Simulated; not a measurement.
`[OH][GeH2][SnH3]` + `OC1=CN1` → `[OH][GeH2][C]1=CN1` + `[OH][SnH3]`  (formal exchange of groups at a Ge–Sn bond)

Calculated with an electronic-structure code (gas phase, PBE0-D4/def2-TZVP geometries, no zero-point term in ΔE). CCSD(T)/CBS is the MP2 limit (def2-TZVPP, def2-QZVPP) plus CCSD(T) − MP2 in def2-TZVPP, frozen cores. DFT in def2-TZVPP. B3LYP here is the variant with VWN-RPA as its local correlation; programs differ in this. def2 core potentials past Kr. For Ge, Sn outer-core shells are correlated without core-valence functions, which leaves a few kJ/mol of doubt a bond. Scalar relativity is left out up to krypton. Each species was taken in one conformer, which may not be the lowest.

```csv
level,ΔE (kcal/mol)
B3LYP-D4,-8.4
PBE,-4.8
B3LYP,-8.2
SCS-MP2/def2-TZVPP,-15.8
HF/def2-QZVPP,-13.4
MP2/def2-QZVPP,-14.9
HF/CBS(def2),-13.5
CCSD/CBS(def2),-13.3
```

(1) What does CCSD(T)/CBS give? (An estimate is asked.)

Largest T1 diagnostic among the species: 0.014.

Results:

(1) The program gave: -13.4 kcal/mol. The listed levels differ from it by 5.0, 8.6, 5.2, -2.4, 0.0, -1.5, -0.1, 0.1 kcal/mol.

From PBE to PBE0 (25 % exact exchange), in def2-TZVPP and without D4, ΔE moves by −0.9 kcal/mol.

CCSD(T)/CBS has its own doubt, a few kJ/mol and more with outer-core shells, so smaller differences from it don't rank the levels.

Wall-clock times of runs on species here (6 to 10 atoms): PBE0-D4/def2-TZVPP single point (4 runs), 0.8 to 3.1 s each on 2 to 4 threads; CCSD(T)/def2-QZVPP single point, 1.9 min on 4 threads. They ran on Arm Neoverse V1 or Arm Neoverse V2. The hosts were shared, so the times are rough. The program was a development build.
